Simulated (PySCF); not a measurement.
Isomers of C8H11P, from PySCF 2.14.0, PBE0-D3(BJ)/def2-SVP geometry optimisation, gas phase. One conformer each, no zero-point energy, no frequencies.

**Question.** Which isomer lies lowest at this level?
A. `[CH2:1]=[CH:2][P:3]1[CH:4]=[CH:5][CH:6]([CH3:7])[CH:8]=[CH:9]1` with C1–C2–P3–C4 129°, C2–P3–C4–C5 120°, C4–C5–C6–C7 110°, C5–C6–C8–C9 16°, C2–P3–C9–C8 -120°: A = 3500, B = 841.4, C = 756.7 MHz, dipole 1.27 D
B. `[CH:1]#[C:2][CH2:3][P@@:4]1(=[CH2:5])[CH:6]=[C:7]1[CH2:8][CH3:9]` with C2–C3–P4–C5 164°, C6–C7–C8–C9 3°: A = 1627, B = 1152, C = 751.8 MHz, dipole 2.63 D
C. `[CH3:1][PH:2][c:3]1[cH:4][cH:5][c:6]([CH3:7])[cH:8][cH:9]1` with C1–P2–C3–C4 79°: A = 3785, B = 716.4, C = 665.0 MHz, dipole 1.67 D
D. `[CH3:1][CH:2]=[C:3]=[P:4][C:5]1=[CH:6][CH2:7][CH2:8][CH2:9]1` with C3–P4–C5–C6 177°, C5–C6–C7–C8 -14°, C6–C7–C8–C9 21°, C7–C8–C9–C5 -21°, P4–C5–C9–C8 -169°: A = 2859, B = 727.5, C = 606.5 MHz, dipole 1.75 D

**Answer.** C. That is `c1c(ccc(c1)PC)C`, 43.6 kcal/mol below the next.

```tsv
SMILES	mapped SMILES	E (Eh)	relative (kcal/mol)	relative (kJ/mol)	dipole (D)
CPc1ccc(C)cc1	[CH3:1][PH:2][c:3]1[cH:4][cH:5][c:6]([CH3:7])[cH:8][cH:9]1	-652.01403	0.0	0.0	1.67
C=CP1C=CC(C)C=C1	[CH2:1]=[CH:2][P:3]1[CH:4]=[CH:5][CH:6]([CH3:7])[CH:8]=[CH:9]1	-651.94457	43.6	182.4	1.27
CC=C=PC1=CCCC1	[CH3:1][CH:2]=[C:3]=[P:4][C:5]1=[CH:6][CH2:7][CH2:8][CH2:9]1	-651.93521	49.5	206.9	1.75
C#CC[P@@]1(=C)C=C1CC	[CH:1]#[C:2][CH2:3][P@@:4]1(=[CH2:5])[CH:6]=[C:7]1[CH2:8][CH3:9]	-651.80687	130.0	543.9	2.63
```

As drawn, the lowest has an aromatic ring, which the highest lacks; the highest has a three-membered ring, a C≡C bond and a C=C bond outside aromatic rings, which the lowest lacks.

Time and hardware: 4 timed runs behind this (PBE0-D3(BJ)/def2-SVP geometry optimisation; inputs of 20 atoms) needed 2.3 to 8.4 min of wall time each, on one thread of Arm Neoverse V1 or Arm Neoverse V2 (where recorded). Some hosts were shared with other jobs.
